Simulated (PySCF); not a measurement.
Isomers of C3H3IN2. Level of theory: PBE0-D3(BJ)/def2-SVP geometry optimisation, gas phase, def2 core potentials past Kr (PySCF 2.14.0). Energies are electronic, without zero-point or thermal terms, for one conformer each. No frequencies were run at this level. Point groups hold within 0.08 Å.

Question: Order them by energy at this level, lowest first, and give relative energies in kcal/mol.
A. `Ic1cn[nH]c1`
B. `IC1=NC=CN1`
C. `Ic1c[nH]cn1`

Answer: C (0.0), B (0.7), A (10.9).

As drawn, the highest has an N–N linkage, which the lowest lacks. Neighbours under 2.5 kcal/mol apart (Ic1c[nH]cn1 and Ic1ncc[nH]1) can change places with a better method, another conformer or zero-point energy.

```json
{"SMILES": "Ic1c[nH]cn1", "E (Eh)": "-522.91619", "E rel (kcal/mol)": "0.0", "dipole (D)": "4.75", "point group": "Cs", "A, B, C (MHz)": "9520, 983.6, 891.5"}
{"SMILES": "Ic1ncc[nH]1", "E (Eh)": "-522.91508", "E rel (kcal/mol)": "0.7", "dipole (D)": "3.62", "point group": "Cs", "A, B, C (MHz)": "9425, 1014, 915.5"}
{"SMILES": "Ic1cn[nH]c1", "E (Eh)": "-522.89876", "E rel (kcal/mol)": "10.9", "dipole (D)": "2.47", "point group": "Cs", "A, B, C (MHz)": "9582, 951.6, 865.6"}
```

Q: As an exercise, what shares would exp(−E/RT) give at 2000 K from these electronic energies alone (no entropy, no degeneracies)?

A: RT = 3.974 kcal/mol: Ic1c[nH]cn1 52.5 %, Ic1ncc[nH]1 44.1 %, Ic1cn[nH]c1 3.4 %.

Time and hardware: 3 timed runs behind this (PBE0-D3(BJ)/def2-SVP geometry optimisation; inputs of 9 atoms) took 35 to 50 s of wall time each, on one thread of various Arm Neoverse and Intel Xeon processors. The hosts were shared, so the times are rough.
